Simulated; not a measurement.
Reactions of C$_{3}$H$_{9}$BSi, SMILES `C=CBC[SiH3]`.

Computed with an electronic-structure code on PBE0-D4/def2-TZVP structures; ΔE is electronic, products minus reactants. CCSD(T)/CBS is the MP2 limit (def2-TZVPP, def2-QZVPP) plus CCSD(T) − MP2 in def2-TZVPP, frozen cores. This one scheme is used for every species. Each species was taken in one conformer, which may not be the lowest.

Q: Order these by ΔE at CCSD(T)/CBS, lowest first. (Best estimate.)
A. `C=CBC[SiH3]` + HCl → `C=CBCl` + `C[SiH3]`
B. `C=CBC[SiH3]` → `CC1([SiH3])BC1`
C. `C=CBC[SiH3]` + ethanol → `C=COCC` + `BC[SiH3]`
D. `C=CBC[SiH3]` + H–F → `FBC[SiH3]` + ethylene
E. `C=CBC[SiH3]` + `OBF` → `FBOC[SiH3]` + `BC=C`
F. `C=CBC[SiH3]` + H₂ → `BC=C` + `C[SiH3]`
G. `C=CBC[SiH3]` + `C=CCC=C` → `C=CBC=C` + `C=CCC[SiH3]`
H. `C=CBC[SiH3]` + disilane → `C=CB[SiH2][SiH3]` + `C[SiH3]`

A: D (-28.9 kcal/mol), A (-20.2 kcal/mol), F (-0.3 kcal/mol), G (+2.4 kcal/mol), H (+6.3 kcal/mol), C (+15.2 kcal/mol), B (+23.2 kcal/mol), E (+31.4 kcal/mol).

Largest T1 diagnostic: 0.013, for `C=CB[SiH2][SiH3]`.

Wall times of runs on species here: PBE0-D4/def2-TZVP vibrational analysis (14 runs), 0.15 s to 2.7 min each. They ran on 2 to 4 threads of various AMD EPYC and Arm Neoverse processors (where recorded). Some shared hosts; development build.
